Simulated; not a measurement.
Values are calculated unless marked as measured or tabulated.
Correlation energies from several functionals, in hartree. Species: Ne3+ [He] 2s2 2p3; Se33+ 1s1; Mc [Rn] 5f14 6d10 7s2 7p3; B3+ [He]. Level of theory: non-relativistic Kohn-Sham, exchange-only PBE, spin-polarised, spherical densities, point nucleus (a radial shooting solver on a logarithmic mesh with Libxc functionals). Every spin shell is full or empty, so the densities are truly spherical. Functionals are evaluated on that one density, not self-consistently.

functional      Ne3+       Se33+       Mc        B3+
PW92        -0.50989   -0.067387  -12.514   -0.16248
VWN5        -0.51283   -0.067300  -12.562   -0.16336
PZ          -0.50097   -0.068230  -12.532   -0.16179
Wigner      -0.28104           0  -6.1763   -0.10592
PBE         -0.19862  -0.0060331  -7.6146  -0.046307
PBEsol      -0.24065  -0.0086382  -8.4569  -0.059358
LYP         -0.22688           0  -6.3883  -0.049945
P86         -0.22182   -0.044849  -8.5126  -0.052605
PW91        -0.22477   -0.011147  -8.1330  -0.055159
OP (B88)    -0.22945           0  -6.3034  -0.069141
TPSS        -0.20413           0  -7.6067  -0.047319
revTPSS     -0.21110           0  -7.6595  -0.049692
r2SCAN      -0.20248           0  -7.6682  -0.042294
B95         -0.23373           0  -9.5368  -0.060186
Tao-Mo      -0.17212           0  -7.4813  -0.032151

Time and hardware: 4 timed runs behind this needed 0.08 to 0.54 s of wall time each, on one thread (processor not recorded).
